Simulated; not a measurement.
The numbers below are computed, except where a source is named.
Dispersion coefficients C6 (hartree bohr^6) between ground-configuration atoms and ions, from the Casimir-Polder integral (3/pi) of alpha_A(iw) alpha_B(iw). Code: a radial shooting solver on a logarithmic mesh with Libxc functionals. Model: scalar-relativistic Kohn-Sham, PBE, spin-polarised, spherical densities, finite nucleus; Fermi nuclear charge, rms radius of each element as measured or else 0.836 A^(1/3) + 0.57 fm. Response by self-consistent Sternheimer equations with the Hartree and adiabatic LDA kernel, the relativistic mass of each level held fixed and spin-orbit coupling left out.

| C6 | Mg | Al+ | Si2+ | P3+ | S4+ | Cl5+ | Ar6+ | K7+ | Ca8+ |
|---|---|---|---|---|---|---|---|---|---|
| Mg | 635.3 |  |  |  |  |  |  |  |  |
| Al+ | 264.1 | 118.1 |  |  |  |  |  |  |  |
| Si2+ | 141.8 | 66.21 | 38.19 |  |  |  |  |  |  |
| P3+ | 86.71 | 41.66 | 24.52 | 15.98 |  |  |  |  |  |
| S4+ | 57.44 | 28.19 | 16.84 | 11.10 | 7.781 |  |  |  |  |
| Cl5+ | 40.23 | 20.06 | 12.13 | 8.067 | 5.698 | 4.198 |  |  |  |
| Ar6+ | 29.36 | 14.83 | 9.050 | 6.066 | 4.312 | 3.193 | 2.440 |  |  |
| K7+ | 22.12 | 11.29 | 6.945 | 4.685 | 3.348 | 2.491 | 1.910 | 1.500 |  |
| Ca8+ | 17.09 | 8.798 | 5.451 | 3.698 | 2.654 | 1.982 | 1.526 | 1.202 | 0.9653 |

Static polarisabilities (bohr^3): Mg ([Ne] 3s2) 72.31, Al+ ([Ne] 3s2) 23.57, Si2+ ([Ne] 3s2) 11.28, P3+ ([Ne] 3s2) 6.432, S4+ ([Ne] 3s2) 4.064, Cl5+ ([Ne] 3s2) 2.748, Ar6+ ([Ne] 3s2) 1.952, K7+ ([Ne] 3s2) 1.439, Ca8+ ([Ne] 3s2) 1.093. The combination rule 2 Ca Cb / ((alpha_b/alpha_a) Ca + (alpha_a/alpha_b) Cb) gives 2.488 for K7+-Cl5+, against 2.491 from the integral.

Time and hardware: 9 timed runs behind this took 0.38 to 0.43 s of wall time each (median 0.4 s), on one thread (processor not recorded).
